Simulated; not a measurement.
The gradient vanishes at this geometry of [BH3]+.

```xyz
4

B     -0.1663    -0.1546     0.1558
H     -1.1775     0.0436    -0.4670
H      0.6692    -0.5166     0.9438
H      0.6747     0.6276    -0.6326
```
Charge +1, spin multiplicity 2.

Question: Is this stationary point a minimum or a saddle point for PBE-D3(BJ)/def2-TZVP, unrestricted? Give the evidence from the Hessian.

Answer: First-order saddle, 559i cm⁻¹. Harmonic wavenumbers (cm⁻¹): 559i, 848, 913, 1340, 2453, 2652. The lowest imaginary mode moves mainly H4, H2, H3. Stepping along it and relaxing lowers the energy by 3.16 kcal/mol: B1–H4 shortens and B1–H3 lengthens, giving another Jahn–Teller form of the same cation (that point against this one: B–H 1.18/1.28 against 1.20/1.39 Å; sorted bond angles differing by up to 49°), and the point group is again C2v (minimum). The finite-difference Hessian keeps the D3 coordination weights fixed. At the final point <S²> = 0.75.
